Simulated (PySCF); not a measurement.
C4H12Si2, SMILES C=C(C)[SiH2][SiH2]C. Heavy atoms are numbered as in [CH2:1]=[C:2]([CH3:3])[SiH2:4][SiH2:5][CH3:6]. Hydrogens are named by the atom that carries them.

Geometry: PBE0-D3(BJ)/def2-SVP. This is a generated structure with no PubChem entry under its InChIKey; it may be hypothetical. Other conformers were not sampled.

Level of theory: PySCF with CAM-B3LYP/def2-TZVP.

ESP charges are fitted to the potential on shells at 1.4 to 2.0 van der Waals radii. Atomic charges (e), one atom of each kind:

```tsv
atom	IAO	meta-Löwdin	Löwdin	ESP fit	Mulliken
C1 (CH2)	-0.30	[?]	-0.20	-0.62	-0.29
C2	-0.24	-0.18	-0.33	0.32	-0.04
C3 (CH3)	-0.41	-0.33	-0.29	-0.54	-0.37
Si4 (SiH2)	0.49	0.38	0.23	-0.02	0.17
Si5 (SiH2)	0.51	[?]	0.17	0.54	0.18
C6 (CH3)	-0.70	-0.57	-0.48	-0.69	-0.49
H on C1	0.14	[?]	0.12	0.21	0.11
H on C3	0.14	[?]	0.13	0.13	0.13
H on Si4	-0.12	[?]	-0.03	-0.04	-0.05
H on Si5	-0.13	-0.10	-0.03	-0.14	-0.05
H on C6	0.15	0.13	0.13	0.17	0.14
```

Question: Complete the blanks. (The exact figures need the calculation; the answer reports its results.)

Answer: 
- C1 (CH2), meta-Löwdin: -0.25
- Si5 (SiH2), meta-Löwdin: 0.41
- H on C1, meta-Löwdin: 0.11
- H on C3, meta-Löwdin: 0.12
- H on Si4, meta-Löwdin: -0.10

Computed Mayer and Wiberg (Löwdin basis) orders of the bonds:
```json
[
 {"bond": "C1–C2", "Mayer": "1.85", "Wiberg": "2.08"},
 {"bond": "C2–C3", "Mayer": "0.92", "Wiberg": "1.27"},
 {"bond": "C2–Si4", "Mayer": "0.97", "Wiberg": "1.05"},
 {"bond": "Si4–Si5", "Mayer": "0.94", "Wiberg": "1.07"},
 {"bond": "Si5–C6", "Mayer": "0.97", "Wiberg": "1.25"}
]
```
